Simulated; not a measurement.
Consider the ligand exchange at a B–S bond: `NBS` + `NC=O` → `NBNC=O` + H₂S.

Isolated molecules relaxed with PBE0-D4/def2-TZVP; ΔE leaves out vibrations. CCSD(T)/CBS adds triple-zeta CCSD(T) − MP2 to the extrapolated MP2 energy (def2 sets, frozen cores). This one scheme is used for every species. DFT in def2-TZVPP. B3LYP here is the variant with VWN-RPA as its local correlation; programs differ in this. Each species was taken in one conformer, which may not be the lowest.

| level | ΔE (kJ/mol) |
| --- | --- |
| PBE-D4 | -4.2 |
| BHLYP-D4 | -16.2 |
| PBE | -3.5 |
| B3LYP | -12.2 |
| CCSD(T)/def2-SVP | -20.4 |
| SCS-MP2/def2-TZVPP | -15.0 |
| CCSD(T)/def2-TZVPP | -16.0 |
| SCS-MP2/def2-QZVPP | -14.1 |

(1) What does CCSD(T)/CBS give? (Best estimate.)

Largest T1 diagnostic among the species: 0.016.

Results:

(1) The calculation gave: -14.0 kJ/mol. The listed levels differ from it by 9.8, -2.2, 10.5, 1.8, -6.4, -1.0, -2.0, -0.1 kJ/mol.

From BLYP to BHLYP (50 % exact exchange), in def2-TZVPP and without D4, ΔE moves by −5.7 kJ/mol. In def2-TZVPP, CCSD(T) changes the Hartree–Fock value by +4.5 kJ/mol (the triples alone add +1.7 kJ/mol) and MP2 changes it by +8.7 kJ/mol.

CCSD(T)/CBS has its own doubt, a few kJ/mol and more with outer-core shells, so smaller differences from it don't rank the levels.

Wall times of runs on species here (3 to 10 atoms): CCSD(T)/def2-SVP single point (4 runs), 0.15 to 11 s each; PBE0-D4/def2-TZVP vibrational analysis (4 runs), 2.9 s to 4.6 min each. They ran on 2 to 4 threads of AMD EPYC 9R45 or Arm Neoverse N1 (where recorded). Some hosts were shared, so the times are rough. The program was a development build.
